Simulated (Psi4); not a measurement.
Input for Psi4:
```
memory 2 GB

molecule mol {
0 3
  Sb   -0.000800   -0.001000    0.987200
  Br    0.521700   -2.122600   -0.328900
  Br    1.578000    1.513300   -0.329400
  Br   -2.099000    0.610300   -0.328900
}

set basis sto-3g
set reference uhf
set scf_type pk

energy('scf')
print_variables()
```

Task: Predict the dipole moment from HF/STO-3G (Psi4).

Result: 3.50 D

Task: Give the number of basis functions at the level HF/STO-3G.

Result: 81

Task: Predict the <S^2> from HF/STO-3G.

Result: 2.024

The input sets a triplet, an excited state of SbBr3, whose ground state is a closed-shell singlet. The dipole moment and <S^2> belong to the triplet solution on which the SCF converged at this fixed geometry, which isn't shown to be the lowest triplet.
